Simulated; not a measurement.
Problem. Coulomb parameter of the 5f shell of the plutonium ion Pu3+ in the model configuration [Rn] 5f3 6d2, as a second difference U = [E(n + 0.5) + E(n - 0.5) - 2 E(n)] / (0.5)^2 with all orbitals relaxed. "Bare": the charge of the atom changes with n. "Screened": the 6d shell takes up the change at fixed total charge, which measures U(5f,5f) + U(6d,6d) - 2 U(5f,6d). Method: Dirac Kohn-Sham, PBEsol, spin-unpolarised, spherical densities, point nucleus; open shells are shared between the two j in proportion to 2j + 1; computed with a radial shooting solver on a logarithmic mesh with Libxc functionals. Estimate both.

Solution. U(bare) = 14.707 eV, U(screened by 6d) = 2.666 eV.

Time and hardware: 5 timed runs behind this took 0.25 to 0.26 s of wall time each (median 0.26 s), on one thread (processor not recorded).
